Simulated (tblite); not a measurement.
C7H9N3Si.
SMILES with atom numbers: `[CH3:1][c:2]1[c:3]([SiH3:4])[cH:5][cH:6][c:7]2[cH:8][n:9][n:10][n:11]12` (hydrogens: H12, H13, H14 on C1; H15, H16, H17 on Si4; H18 on C5; H19 on C6; H20 on C8)

The geometry is computed with GFN2-xTB (gas phase).

(1) Give the optimised bond lengths and angles.

## Answers

(1) 
```csv
bond,length (Å)
C1–C2,1.491
C2–C3,1.371
C3–Si4,1.889
C3–C5,1.420
C5–C6,1.362
C6–C7,1.403
C7–C8,1.394
C8–N9,1.332
N9–N10,1.287
N10–N11,1.333
C2–N11,1.360
C7–N11,1.383
"C1–H12, C1–H13, C1–H14",1.088
"Si4–H15, Si4–H16, Si4–H17",1.464
C5–H18,1.079
C6–H19,1.078
C8–H20,1.070
```

Bonds in one row agree within 0.01 Å and their mean is given. A selection of angles:
```csv
angle,degrees
C1–C2–C3,125.1
C1–C2–N11,116.3
C3–C2–N11,118.6
C2–C3–Si4,120.9
C2–C3–C5,119.1
Si4–C3–C5,120.0
C3–C5–C6,121.9
C5–C6–C7,118.3
C6–C7–C8,138.4
C6–C7–N11,118.7
C8–C7–N11,102.9
C7–C8–N9,108.4
C8–N9–N10,110.5
N9–N10–N11,108.3
C2–N11–N10,126.6
C2–N11–C7,123.4
C7–N11–N10,110.0
```

The C–N distances run from 1.332 Å (C8–N9, aromatic) to 1.383 Å (C7–N11, aromatic), a spread of 0.051 Å. N11 (pyrrole-type nitrogen) is planar (angles 126.6°, 123.4° and 110.0°, sum 360.0°, 0.00 Å off the plane of its three neighbours). The 11 heavy atoms lie in one plane (0.004 Å rms). The N–N distances run from 1.287 Å (N9–N10, aromatic) to 1.333 Å (N10–N11, aromatic), a spread of 0.046 Å. The 6 C–C bonds span 1.362 Å (C5–C6, aromatic) to 1.491 Å (C1–C2, drawn single), a spread of 0.129 Å. Of the pairs four or more bonds apart, N10···H14 is among the closest relative to their van der Waals radii: 2.33 Å, 85 % of the sum of Bondi's values. Si4 (SiH3 silicon) is tetrahedral (angles from 107.8° to 110.3°).

Its GFN2-xTB frequencies are all real (lowest 34 cm⁻¹).
